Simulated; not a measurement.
Reactions of `N[Si](O)(F)CF`.

Gas-phase electronic energies from the program, PBE0-D4/def2-TZVP geometries. CBS: MP2 limit from def2 TZ/QZ plus the TZ coupled-cluster correction, frozen cores. This one scheme is used for every species. Functionals use def2-TZVPP. B3LYP here is the variant with VWN-RPA as its local correlation; programs differ in this. Triplets are unrestricted, without spin–orbit coupling. Elements past krypton have def2 core potentials. For Br, Sn outer-core shells are correlated without core-valence functions, which leaves a few kJ/mol of doubt a bond. Scalar relativity is left out up to krypton. One conformer a species, not always the lowest.

```json
{"reaction": "`N[Si](O)(F)CF` + H₂ → `O[SiH](F)CF` + NH₃", "CCSD(T)/CBS(def2) (eV)": "0.59"}
{"reaction": "`N[Si](O)(F)CF` + `[F][SnH3]` → `N[SiH](O)F` + `F[CH2][SnH2][F]`", "CCSD(T)/CBS(def2) (eV)": "0.16"}
{"reaction": "`N[Si](O)(F)CF` → `N[SiH](F)OCF`", "CCSD(T)/CBS(def2) (eV)": "?"}
{"reaction": "`N[Si](O)(F)CF` + H₂ → `N[SiH](F)CF` + H₂O", "CCSD(T)/CBS(def2) (eV)": "1.01"}
{"reaction": "`N[Si](O)(F)CF` + HBr → `N[Si](O)(F)Br` + `CF`", "CCSD(T)/CBS(def2) (eV)": "-1.16"}
{"reaction": "`N[Si](O)(F)CF` + H₂ → `N[SiH](O)F` + `CF`", "CCSD(T)/CBS(def2) (eV)": "?"}
{"reaction": "`N[Si](O)(F)CF` + H₂O → `O[Si](O)(F)CF` + NH₃", "CCSD(T)/CBS(def2) (eV)": "-0.45"}
{"reaction": "`N[Si](O)(F)CF` → `[CH2]` (triplet) + `N[Si](O)(F)F`", "CCSD(T)/CBS(def2) (eV)": "2.14"}
```

(1) Fill in the missing values. (An estimate is asked.)

Largest T1 diagnostic: 0.014, for `[F][SnH3]`.

Answers

(1) Computed: `N[Si](O)(F)CF` → `N[SiH](F)OCF`: +0.40 eV; `N[Si](O)(F)CF` + H₂ → `N[SiH](O)F` + `CF`: -0.35 eV.

Wall times of runs on species here (2 to 11 atoms): PBE0-D4/def2-TZVPP single point (16 runs), 0.05 to 3.7 s each; PBE0-D4/def2-TZVP vibrational analysis (14 runs), 0.15 s to 2.3 min each. They ran on 2 to 4 threads of various AMD EPYC, Arm Neoverse and Intel Xeon processors (where recorded). Some hosts were shared, and the program was a development build.
